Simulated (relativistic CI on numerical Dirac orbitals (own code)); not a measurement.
**One change at a time: Pu+**

Base calculation: Dirac-Coulomb-Breit CI, orbitals from a KLI potential per configuration, model QED, valence Slater integrals scaled by 0.85, P86 correlation energy added to each configuration.

Configuration list (outside the closed core [Rn]): 5f6.7s, 5f5.7s2, 5f5.7s.6d, 5f6.6d, 5f4.7s2.6d, 5f7, 5f4.7s2.7p, 5f6.8s. Levels of other configurations are missing.

The lowest level and the first level of each name with at least 55 % of one term (blank where a level has no safe partner in the second run):

| Level | Base (cm⁻¹) | Shift (cm⁻¹) |
| --- | --- | --- |
| 5f5.7s.6d 8K°_7/2 | 0.0 | 0.0 |
| 5f5.7s.6d 8K°_9/2 | 1754.0 | -0.1 |
| 5f6.7s 8F_1/2 | 3441.4 | +188.2 |
| 5f5.7s.6d 8K°_11/2 | 3939.0 | -0.2 |
| 5f5.7s.6d 8H°_3/2 | 4148.0 | +1.9 |
| 5f6.7s 8F_3/2 | 4947.2 | +204.5 |
| 5f5.7s2 6H°_5/2 | 6121.5 | +57.4 |
| 5f5.7s.6d 8K°_13/2 | 6290.1 | -0.3 |
| 5f6.7s 8F_5/2 | 6622.6 | +226.5 |
| 5f5.7s.6d 6K°_9/2 | 6794.9 | +0.5 |
| 5f5.7s.6d 8F°_1/2 | 7025.1 | +0.8 |
| 5f6.7s 6F_1/2 | 7317.6 | +410.8 |
| 5f6.7s 8F_7/2 | 8242.9 | +243.8 |
| 5f5.7s.6d 8K°_15/2 | 8637.7 | -0.4 |
| 5f5.7s2 6H°_7/2 | 9008.0 | +48.1 |
| 5f5.7s.6d 8G°_1/2 | 9136.1 | +0.7 |
| 5f6.7s 6F_3/2 | 9293.9 | +469.0 |
| 5f5.7s.6d 8G°_3/2 | 9552.1 | +0.9 |
| 5f6.7s 8F_9/2 | 9755.8 | +252.4 |
| 5f5.7s.6d 6F°_1/2 | 10533.3 | +18.2 |
| 5f5.7s.6d 8G°_5/2 | 10597.4 | +1.3 |
| 5f5.7s.6d 8K°_17/2 | 10917.1 | -0.4 |

Correlation outside the listed configurations is missing or only estimated: errors of thousands of cm⁻¹ between configurations and terms are usual at this charge. Rates and lifetimes follow the computed energies and can be off by large factors. The fine structure of a lone outer electron comes out too small, for d and f at times inverted, and misplaced configurations move strength between like terms. The computed lowest level isn't the tabulated ground level, which NIST ASD gives as 5f6 7s 8F1/2.

Q: One thing was changed in a second run, which moved the levels as shown. Which?
A. only the first 3 configurations
B. QED terms removed
C. no correlation estimate
D. Breit term removed

A: A. Only the first 3 configurations. With fewer configurations the levels that remain lose their mixing partners.

LS names give the leading component of a level, which can be under half, so a name can repeat, a term be missing and a line seem to break the LS rules.

Of two timed runs behind this, the shorter needed 17 s of wall time and the longer 27 s, on one thread (processor not recorded).
